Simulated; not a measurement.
Task: Isoelectronic series with 53 electrons, each ion in its NIST ground configuration. Method: Dirac Kohn-Sham, BLYP, spin-unpolarised, spherical densities, point nucleus; open shells fill j = l - 1/2 first; computed with a radial shooting solver on a logarithmic mesh with Libxc functionals. Total energies (hartree) and mean radii <r> (bohr) (* marks an orbital that is empty in some or all of the ions):

ion            configuration  E (hartree)  5p3/2*  5p1/2*  5s1/2*   4d5/2
I          [Kr] 4d10 5s2 5p5  -7119.70719   2.532   2.401   1.963  0.9270
Cs2+       [Kr] 4d10 5s2 5p5   -7789.9935   2.019   1.938   1.705  0.8403
La4+       [Kr] 4d10 5s2 5p5   -8495.1041   1.731   1.667   1.515  0.7699
Pr6+   [Kr] 4d10 4f1 5s2 5p4   -9235.1734   1.557   1.500   1.387  0.7180
Pm8+   [Kr] 4d10 4f3 5s2 5p2  -10011.6649   1.443   1.390   1.297  0.6796
Eu10+      [Kr] 4d10 4f5 5s2  -10825.4291   1.345   1.294   1.217  0.6456
Tb12+      [Kr] 4d10 4f5 5s2  -11677.1957   1.236   1.188   1.127  0.6065
Ho14+      [Kr] 4d10 4f6 5s1  -12566.4851   1.155   1.108   1.058  0.5757
Tm16+          [Kr] 4d10 4f7  -13494.9385   1.086   1.041  0.9979  0.5480
Lu18+          [Kr] 4d10 4f7  -14462.9653   1.018  0.9736  0.9374  0.5197
Ta20+          [Kr] 4d10 4f7  -15470.8848  0.9576  0.9142  0.8838  0.4941
Re22+          [Kr] 4d10 4f7  -16519.4985  0.9046  0.8616  0.8360  0.4710
Au26+          [Kr] 4d10 4f7  -18742.3850  0.8149  0.7725  0.7538  0.4307
Tl28+          [Kr] 4d10 4f7  -19918.6507  0.7766  0.7342  0.7182  0.4131
Bi30+          [Kr] 4d10 4f7  -21139.6131  0.7419  0.6993  0.6857  0.3968
At32+          [Kr] 4d10 4f7  -22406.5138  0.7101  0.6674  0.6557  0.3818
Fr34+          [Kr] 4d10 4f7  -23720.7139  0.6810  0.6380  0.6279  0.3679

Estimate the row of Ir24+ ([Kr] 4d10 4f7).

Result: E (hartree) -17609.6808; 5p3/2* 0.8573; 5p1/2* 0.8147; 5s1/2* 0.7929; 4d5/2 0.4500.

Run times: 18 timed runs behind this needed 0.18 to 0.22 s of wall time each (median 0.2 s), on one thread (processor not recorded).
